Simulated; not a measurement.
Reactions of `CBC(O)F`.

Gas-phase electronic energies from the program, PBE0-D4/def2-TZVP geometries. CBS: MP2 limit from def2 TZ/QZ plus the TZ coupled-cluster correction, frozen cores. This one scheme is used for every species. Functionals use def2-TZVPP. B3LYP here is the variant with VWN-RPA as its local correlation; programs differ in this. Elements past krypton have def2 core potentials. For I, In outer-core shells are correlated without core-valence functions, which leaves a few kJ/mol of doubt a bond. One conformer a species, not always the lowest. Close contacts that the SMILES don't draw, and that count in the energies: S···B 2.17 Å in `CBC(F)S`.

| reaction | B3LYP-D4 (kJ/mol) | PBE0-D4 (kJ/mol) | MP2/CBS(def2) (kJ/mol) | ωB97M-V (kJ/mol) | CCSD(T)/CBS(def2) (kJ/mol) |
| --- | --- | --- | --- | --- | --- |
| `CBC(O)F` + `NCS` → `CBSCN` + `OCF` | -131 | -136 | -138 | -127 | -131 |
| `CBC(O)F` + H₂S → `CBC(F)S` + H₂O | -24 | -38 | -47 | -28 | -34 |
| `CBC(O)F` + H₂ → `BC` + `OCF` | -29 | -30 | -29 | -29 | -30 |
| `CBC(O)F` + `OC(F)(F)Cl` → `CBC(O)(F)F` + `OC(F)Cl` | -28 | -28 | -26 | -25 | -26 |
| `CBC(O)F` + `C=C(Cl)I` → `C=C(I)BC` + `OC(F)Cl` | -72 | -75 | -74 | -74 | -73 |
| `CBC(O)F` + `N[SiH]1C=N1` → `CB[Si]1(N)C=N1` + `OCF` | -12 | -17 | -4 | 0 | -7 |
| `CBC(O)F` + `[InH3]` → `C[BH][InH2]` + `OCF` | 3 | -2 | -8 | 6 | -5 |
| `CBC(O)F` + `O[SiH2]O` → `O[SiH2]OC(O)F` + `BC` | 12 | 11 | 17 | 9 | 15 |
| `CBC(O)F` + `F[SiH2]F` → `OC(F)[SiH](F)F` + `BC` | 15 | 16 | 18 | 15 | 18 |
| `CBC(O)F` + `FCC[SiH3]` → `CBCCF` + `OC(F)[SiH3]` | 3 | 2 | 3 | 3 | 4 |

Largest T1 diagnostic: 0.018, for `CB[Si]1(N)C=N1`.

Wall-clock times of runs on species here (2 to 13 atoms): PBE0-D4/def2-TZVPP single point (25 runs), 0.05 to 4.1 s each; B97M-V/def2-TZVPP single point (16 runs), 0.15 to 16 s each; PBE0-D4/def2-TZVP relaxation (25 runs), 0.15 s to 1.9 min each; CCSD(T)/def2-TZVPP single point (25 runs), 0.1 s to 14 min each. They ran on 2 to 4 threads of various Arm Neoverse and Intel Xeon processors (where recorded). Some hosts were shared, so the times are rough. The program was a development build.
